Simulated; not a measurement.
Stepwise reaction of `NB(O[SiH3])O[SiH3]` with methanol, as a gas-phase model of exchange steps in deposition or etching. ΔE in kJ/mol.

Calculated with an electronic-structure code (gas phase, PBE0-D4/def2-TZVP geometries, no zero-point term in ΔE). CCSD(T)/CBS adds triple-zeta CCSD(T) − MP2 to the extrapolated MP2 energy (def2 sets, frozen cores). This one scheme is used for every species. DFT in def2-TZVPP. B3LYP here is the variant with VWN-RPA as its local correlation; programs differ in this. Each species was taken in one conformer, which may not be the lowest.

| step | reaction | PBE-D4 | B3LYP-D4 | ωB97M-V | CCSD(T)/CBS |
| --- | --- | --- | --- | --- | --- |
| 1 | `NB(O[SiH3])O[SiH3]` + CH₃OH → `COB(N)O[SiH3]` + `O[SiH3]` | 4.5 | 6.6 | 4.8 | 5.8 |
| 2 | `COB(N)O[SiH3]` + CH₃OH → `COB(N)OC` + `O[SiH3]` | 2.3 | 5.4 | 2.6 | 3.6 |

By hand: ΔE of the 2 steps together at CCSD(T)/CBS.

(5.8) + (3.6) = 9.4 kJ/mol, or 4.7 kJ/mol a step.

In ΔE the steps differ by no more than 2.2 kJ/mol. PBE-D4 differs from CCSD(T)/CBS by -1.3 to -1.3 kJ/mol a step. Only this route is followed, and other bonds may react first. Isolated molecules leave out the surface, adducts and barriers. Largest T1 diagnostic: 0.012.

Wall times of runs on species here: PBE0-D4/def2-TZVP vibrational analysis (4 runs), 22 s to 2.2 min each. They ran on 2 to 8 threads of AMD EPYC 9R45 or Arm Neoverse V1 (where recorded). Some shared hosts; development build.
